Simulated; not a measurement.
Valence configurations of Rn II. All-electron calculation, Dirac Kohn-Sham, PBE, spin-unpolarised, spherical densities, finite nucleus; open shells are shared between the two j in proportion to 2j + 1; Fermi nuclear charge, rms radius 5.6915 fm. Program: a radial shooting solver on a logarithmic mesh with Libxc functionals. Energies are relative to [Hg] 6p5; eigenvalues in eV.

valence                     E (eV)  e(4f5/2)  e(4f7/2)  e(5d3/2)  e(5d5/2)  e(6p1/2)
[Hg] 6p5                     0.000   -229.05   -222.01   -57.976   -53.550   -18.837
[Xe] 4f14 5d10 6s1.5 6p5.5   7.219   -229.91   -222.87   -58.753   -54.315   -19.231
[Xe] 4f14 5d10 6s1 6p6      14.503   -230.76   -223.72   -59.517   -55.069   -19.617
[Xe] 4f14 5d9.5 6s2 6p5.5   20.011   -232.54   -225.50   -60.471   -55.968   -19.619
[Xe] 4f14 5d9 6s2 6p6       40.921   -236.04   -229.00   -62.950   -58.369   -20.389
[Xe] 4f13.5 5d10 6s2 6p5.5  107.02   -240.27   -233.14   -61.654   -57.043   -19.703

NIST lists [Hg] 6p5 as the ground configuration; this level of theory agrees among the configurations tried. The energies are those of spherical spin-averaged densities, not of single terms.

Time and hardware: 6 timed runs behind this took 0.18 to 0.2 s of wall time each (median 0.19 s), on one thread (processor not recorded).
